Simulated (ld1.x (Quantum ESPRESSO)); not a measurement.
**Building the TM potential for promethium (Pm) (PBE, fully relativistic).**

promethium (Pm), norm-conserving Troullier–Martins (Kleinman–Bylander form), made with ld1.x (Quantum ESPRESSO) 7.5 (PBE, fully relativistic). Core [Kr] 4d10 5s2, reference 4f5 5p6 5d0 6s2 6p0. Waves: 5p (bound): rc 2.40 bohr; 5d (bound, empty): rc 3.75 bohr; 4f (bound): rc 1.60 bohr; 6s (bound): rc 3.20 bohr. Local part: the s channel. Core correction: Bessel-smoothed model core, default radius (core density twice the valence density).

Open shells are filled in proportion to 2j + 1 (rel_dist='average').

All-electron outer shells of the reference configuration (PBE, scalar-relativistic, ld1.x):

```
shell  level (eV)  outermost node (bohr)  outermost maximum (bohr)
   4d     -122.76                   0.29                      0.60
   5s      -41.87                   0.70                      1.29
   5p      -22.67                   0.75                      1.46
   6s       -3.54                   1.74                      3.72
   4f       -2.15                      –                      0.64
   5d       -1.80                   0.86                      2.20
   6p       -1.22                   2.10                      5.02
```

Q: Is a potential produced?

A: No. ld1.x (Quantum ESPRESSO) 7.5 stopped with "run_pseudo: Errors in PS-KS equation": the pseudo-atom solver did not find the valence states with the expected number of nodes, which is the usual sign of a ghost state.

The calculation behind this lasted 0.79 s of wall time on one thread (processor not recorded).
